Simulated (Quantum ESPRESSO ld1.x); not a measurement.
Values are calculated unless marked as measured or tabulated.
Fr4+, configuration [Hg] 6p3. Level of theory: scalar-relativistic Kohn-Sham, revPBE, spin-unpolarised, spherical densities, point nucleus (ld1.x of Quantum ESPRESSO 7.5).

X-ray form factor f0, the Fourier transform of the density (f0(0) = 83):

sin(theta)/lambda (1/angstrom)  f0 (electrons)
0.05                                    82.204
0.1                                     79.980
0.15                                    76.736
0.2                                     72.956
0.25                                    69.039
0.3                                     65.234
0.4                                     58.319
0.5                                     52.355
0.6                                     47.220
0.8                                     39.036
1                                       32.856
1.25                                    26.774
1.5                                     22.058
2                                       16.287

Time and hardware: the run behind this took 0.81 s (wall time) on one thread (processor not recorded).
